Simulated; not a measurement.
Isolated molecules relaxed with PBE0-D4/def2-TZVP; ΔE leaves out vibrations. CCSD(T)/CBS is the MP2 limit (def2-TZVPP, def2-QZVPP) plus CCSD(T) − MP2 in def2-TZVPP, frozen cores. Each species was taken in one conformer, which may not be the lowest.

Consider the formal exchange of groups at a B–C bond: `CCCBS` + `[CH3][AlH][CH]=O` → `[CH3][AlH][BH]S` + `CCCC=O`.

```tsv
species	CCSD(T)/def2-TZVPP energy (Eh)
`CCCBS`	-542.06403
`[CH3][AlH][CH]=O`	-396.16775
`[CH3][AlH][BH]S`	-706.15780
`CCCC=O`	-232.07127
```

Task: Work out ΔE.

Result: ΔE = (-706.15780) + (-232.07127) − (-542.06403) − (-396.16775) = 0.00271 Eh = +0.07 eV. CCSD(T)/CBS gives +0.09 eV.

Largest T1 diagnostic among the species: 0.014.

The D4 term adds +0.04 eV with B3LYP and +0.02 eV with PBE0; it sums over pairs of atoms, weighted by their polarisabilities, and B3LYP, whose exchange is more repulsive, gets the larger term. In def2-TZVPP, CCSD(T) changes the Hartree–Fock value by +0.07 eV (the triples alone add +0.01 eV) and MP2 changes it by +0.12 eV.

B3LYP here is the variant with VWN-RPA as its local correlation; programs differ in this.

Wall-clock times of runs on species here (9 to 14 atoms): PBE0-D4/def2-TZVPP single point (4 runs), 2.1 to 3.6 s each on 2 to 4 threads; PBE0-D4/def2-TZVP vibrational analysis (2 runs), 1.9 to 2.2 min each on 2 threads. They ran on various AMD EPYC, Arm Neoverse and Intel Xeon processors. The hosts were shared, and the program was a development build.
